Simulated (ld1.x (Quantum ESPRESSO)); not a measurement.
## antimony: TM pseudisation with PBE, scalar-relativistic reference atom.

Input for ld1.x (Quantum ESPRESSO) 7.5:

```
&input
   title='Sb', zed=51., rel=1, dft='PBE', iswitch=3,
   config='[Kr] 4d10 5s2 5p3',
   nld=2, rlderiv=1.80, eminld=-3.0, emaxld=5.0, deld=0.02
 /
 &inputp
   pseudotype=2, tm=.true., lloc=0,
   nlcc=.true., new_core_ps=.true., rcore=1.25,
   file_pseudopw='Sb.UPF', file_wfcaegen='ae.wfc', file_wfcncgen='nc.wfc', file_beta='beta', file_chi='chi'
 /
2
5P  2  1   3.00   0.00  1.65  1.65  0.0
5S  1  0   2.00   0.00  1.60  1.60  0.0
 &test
   configts(1)='5s2 5p3'
 /
```

Command:

```bash
ld1.x < Sb.in > Sb.out
```

Output (shortened: banner, matrices, multipoles, cross overlaps and the repeated all-electron block are left out):

```
Program LD1 v.7.5
     --------------------------- All-electron run ----------------------------

     Sb
     scalar relativistic calculation

     atomic number is 51.00
     dft =PBE   lsd =0 sic =0 latt =0  beta=0.20 tr2=1.0E-14
     Exchange-correlation= PBE
                           (   1   4   3   4   0   0   0)
     mesh =1243 r(mesh) =  98.80758 a.u. xmin = -7.00 dx = 0.01250
     1 Ry =  13.60569312 eV, c = 137.03599908

     n l     nl                  e(Ry)          e(Ha)          e(eV)
     1 0     1S 1( 2.00)     -2227.4355     -1113.7177    -30305.8032
     2 0     2S 1( 2.00)      -338.9497      -169.4749     -4611.6462
     2 1     2P 1( 6.00)      -304.2841      -152.1420     -4139.9956
     3 0     3S 1( 2.00)       -66.4523       -33.2262      -904.1302
     3 1     3P 1( 6.00)       -55.1533       -27.5766      -750.3986
     4 0     4S 1( 2.00)       -10.9391        -5.4696      -148.8341
     4 1     4P 1( 6.00)        -7.4812        -3.7406      -101.7871
     3 2     3D 1(10.00)       -37.9157       -18.9579      -515.8696
     4 2     4D 1(10.00)        -2.4628        -1.2314       -33.5079
     5 0     5S 1( 2.00)        -0.9430        -0.4715       -12.8305
     5 1     5P 1( 3.00)        -0.3548        -0.1774        -4.8278

     final scf error:  9.3E-15 reached in  25 iterations

     Etot =  -12962.908074 Ry,   -6481.454037 Ha, -176369.349231 eV

     Ekin =   13558.029935 Ry,    6779.014967 Ha,  184466.394641 eV
     Encl =  -31351.634012 Ry,  -15675.817006 Ha, -426560.711266 eV
     Eh   =    5170.905808 Ry,    2585.452904 Ha,   70353.757593 eV
     Exc  =    -340.209805 Ry,    -170.104902 Ha,   -4628.790199 eV

     normalization and overlap integrals

     s(1S/1S) =  1.000000  <r> =   0.0284  <r2> =    0.0011  r(max) =   0.0184
     s(2S/2S) =  1.000000  <r> =   0.1226  <r2> =    0.0177  r(max) =   0.1034
     s(2P/2P) =  1.000000  <r> =   0.1071  <r2> =    0.0140  r(max) =   0.0826
     s(3S/3S) =  1.000000  <r> =   0.3305  <r2> =    0.1249  r(max) =   0.2991
     s(3P/3P) =  1.000000  <r> =   0.3288  <r2> =    0.1254  r(max) =   0.2918
     s(4S/4S) =  1.000000  <r> =   0.7908  <r2> =    0.7072  r(max) =   0.7266
     s(4P/4P) =  1.000000  <r> =   0.8523  <r2> =    0.8293  r(max) =   0.7639
     s(3D/3D) =  1.000000  <r> =   0.3054  <r2> =    0.1106  r(max) =   0.2449
     s(4D/4D) =  1.000000  <r> =   1.0302  <r2> =    1.2548  r(max) =   0.8442
     s(5S/5S) =  1.000000  <r> =   2.2266  <r2> =    5.6485  r(max) =   1.9025
     s(5P/5P) =  1.000000  <r> =   2.9196  <r2> =    9.9411  r(max) =   2.3530

     ------------------------ End of All-electron run ------------------------

     --------------------- Generating NC pseudopotential ---------------------

      Generating local pot.: lloc=0, matching radius rcloc =   1.6000

      Computing core charge for nlcc:

       r > 1.26 : true rho core
      Core charge pseudized with two Bessel functions
      Integrated core pseudo-charge :  23.09

      Wfc   5P  rcut= 1.638  Using Troullier-Martins method

     ------------------- End of pseudopotential generation -------------------

     Computing logarithmic derivative in   1.79848
     Computing logarithmic derivative in   1.79848
     Computing the partial wave expansion
       no projector for channel:   0
     R is outside the sphere for l=    1 j= 0.00

     ---------------------- Testing the pseudopotential ----------------------

     Sb
     scalar relativistic calculation

     atomic number is 51.00   valence charge is  5.00
     dft =PBE   lsd =0 sic =0 latt =0  beta=0.20 tr2=1.0E-14
     mesh =1243 r(mesh) =  98.80758 xmin = -7.00 dx = 0.01250

     n l     nl             e AE (Ry)        e PS (Ry)    De AE-PS (Ry)
     1 0     5S   1( 2.00)       -0.94302       -0.94302       -0.00000
     2 1     5P   1( 3.00)       -0.35484       -0.35483       -0.00001

     eps = 8.0E-15  iter = 10

     Etot =  -12962.908074 Ry,   -6481.454037 Ha, -176369.349231 eV
     Etotps =   -63.367818 Ry,     -31.683909 Ha,    -862.163086 eV

     Ekin =       3.492955 Ry,       1.746478 Ha,      47.524076 eV
     Encl =     -19.428924 Ry,      -9.714462 Ha,    -264.343976 eV
     Ehrt =       8.570648 Ry,       4.285324 Ha,     116.609612 eV
     Ecxc =     -55.846874 Ry,     -27.923437 Ha,    -759.835436 eV
     (Ecc =     -52.364179 Ry,     -26.182089 Ha,    -712.450943 eV)
     Epseu=      -0.155623 Ry,      -0.077812 Ha,      -2.117362 eV

     ---------------------- End of pseudopotential test ----------------------
```

Note: ghost state, extra bound levels that the all-electron valence spectrum of the same l lacks: p at -381.5 eV. A true bound ghost makes a file unfit for plane-wave use.

Generation and configuration tests took about 1.3 s on one core of a shared server CPU.

Transferability test of the new file with ld1.x, input:

```
&input
   title='Sb', zed=51., rel=1, dft='PBE', iswitch=2,
   config='[Kr] 4d10 5s2 5p3'
 /
 &test
   file_pseudo='Sb.UPF', nconf=8,
   configts(1)='5s2 5p3',
   configts(2)='5s2 5p2',
   configts(3)='5s2 5p1',
   configts(4)='5s2 5p0',
   configts(5)='5s0 5p5',
   configts(6)='5s2 5p2.5',
   configts(7)='5s1 5p0',
   configts(8)='5s2 5p3.3'
 /
```

```bash
ld1.x < Sb.test.in > Sb.test.out
```

Pseudopotential blocks of its output, shortened (energy terms left out):

```
     ---------------------- Testing the pseudopotential ----------------------

     n l     nl             e AE (Ry)        e PS (Ry)    De AE-PS (Ry)
     1 0     5S   1( 2.00)       -0.94302       -0.94302       -0.00000
     2 1     5P   1( 3.00)       -0.35484       -0.35483       -0.00001

     eps = 7.1E-15  iter = 10

     Etot =  -12962.908074 Ry,   -6481.454037 Ha, -176369.349231 eV
     Etotps =   -63.367818 Ry,     -31.683909 Ha,    -862.163086 eV

     ---------------------- End of pseudopotential test ----------------------

          ---------------------- Testing the pseudopotential ----------------------

     n l     nl             e AE (Ry)        e PS (Ry)    De AE-PS (Ry)
     1 0     5S   1( 2.00)       -1.51689       -1.51829        0.00140
     2 1     5P   1( 2.00)       -0.88146       -0.88222        0.00076

     eps = 8.2E-15  iter =  9

     Etot =  -12962.296789 Ry,   -6481.148394 Ha, -176361.032276 eV
     Etotps =   -62.756134 Ry,     -31.378067 Ha,    -853.840706 eV
     dEtot_ae =       0.611285 Ry
     dEtot_ps =       0.611684 Ry,   Delta E=      -0.000399 Ry

     ---------------------- End of pseudopotential test ----------------------

          ---------------------- Testing the pseudopotential ----------------------

     n l     nl             e AE (Ry)        e PS (Ry)    De AE-PS (Ry)
     1 0     5S   1( 2.00)       -2.16204       -2.16803        0.00598  !
     2 1     5P   1( 1.00)       -1.47592       -1.47993        0.00401

     eps = 4.9E-15  iter =  7

     Etot =  -12961.123165 Ry,   -6480.561582 Ha, -176345.064311 eV
     Etotps =   -61.580133 Ry,     -30.790067 Ha,    -837.840393 eV
     dEtot_ae =       1.784909 Ry
     dEtot_ps =       1.787685 Ry,   Delta E=      -0.002776 Ry

     ---------------------- End of pseudopotential test ----------------------

          ---------------------- Testing the pseudopotential ----------------------

     n l     nl             e AE (Ry)        e PS (Ry)    De AE-PS (Ry)
     1 0     5S   1( 2.00)       -2.85948       -2.87558        0.01611  !
     2 1     5P   1( 0.00)       -2.12122       -2.13321        0.01199  !

     eps = 1.9E-16  iter =  7

     Etot =  -12959.328843 Ry,   -6479.664422 Ha, -176320.651321 eV
     Etotps =   -59.777844 Ry,     -29.888922 Ha,    -813.318997 eV
     dEtot_ae =       3.579230 Ry
     dEtot_ps =       3.589974 Ry,   Delta E=      -0.010744 Ry

     ---------------------- End of pseudopotential test ----------------------

          ---------------------- Testing the pseudopotential ----------------------

     n l     nl             e AE (Ry)        e PS (Ry)    De AE-PS (Ry)
     1 0     5S   1( 0.00)       -1.05555       -1.05909        0.00353
     2 1     5P   1( 5.00)       -0.43686       -0.43764        0.00078

     eps = 4.3E-15  iter =  7

     Etot =  -12961.700416 Ry,   -6480.850208 Ha, -176352.918216 eV
     Etotps =   -62.157350 Ry,     -31.078675 Ha,    -845.693824 eV
     dEtot_ae =       1.207657 Ry
     dEtot_ps =       1.210468 Ry,   Delta E=      -0.002811 Ry

     ---------------------- End of pseudopotential test ----------------------

          ---------------------- Testing the pseudopotential ----------------------

     n l     nl             e AE (Ry)        e PS (Ry)    De AE-PS (Ry)
     1 0     5S   1( 2.00)       -1.21927       -1.21970        0.00043
     2 1     5P   1( 2.50)       -0.60809       -0.60828        0.00019

     eps = 2.2E-15  iter = 11

     Etot =  -12962.668324 Ry,   -6481.334162 Ha, -176366.087274 eV
     Etotps =   -63.127982 Ry,     -31.563991 Ha,    -858.899953 eV
     dEtot_ae =       0.239749 Ry
     dEtot_ps =       0.239836 Ry,   Delta E=      -0.000086 Ry

     ---------------------- End of pseudopotential test ----------------------

          ---------------------- Testing the pseudopotential ----------------------

     n l     nl             e AE (Ry)        e PS (Ry)    De AE-PS (Ry)
     1 0     5S   1( 1.00)       -3.65910       -3.69841        0.03931  !
     2 1     5P   1( 0.00)       -2.86151       -2.89195        0.03044  !

     eps = 2.6E-18  iter =  7

     Etot =  -12956.073328 Ry,   -6478.036664 Ha, -176276.357778 eV
     Etotps =   -56.494905 Ry,     -28.247452 Ha,    -768.652336 eV
     dEtot_ae =       6.834746 Ry
     dEtot_ps =       6.872913 Ry,   Delta E=      -0.038168 Ry

     ---------------------- End of pseudopotential test ----------------------

          ---------------------- Testing the pseudopotential ----------------------

     n l     nl             e AE (Ry)        e PS (Ry)    De AE-PS (Ry)
     1 0     5S   1( 2.00)       -0.79002       -0.78993       -0.00009
     2 1     5P   1( 3.30)       -0.21468       -0.21466       -0.00003

     eps = 8.8E-15  iter = 15

     Etot =  -12962.993236 Ry,   -6481.496618 Ha, -176370.507929 eV
     Etotps =   -63.452991 Ry,     -31.726496 Ha,    -863.321927 eV
     dEtot_ae =      -0.085163 Ry
     dEtot_ps =      -0.085173 Ry,   Delta E=       0.000011 Ry

     ---------------------- End of pseudopotential test ----------------------
```
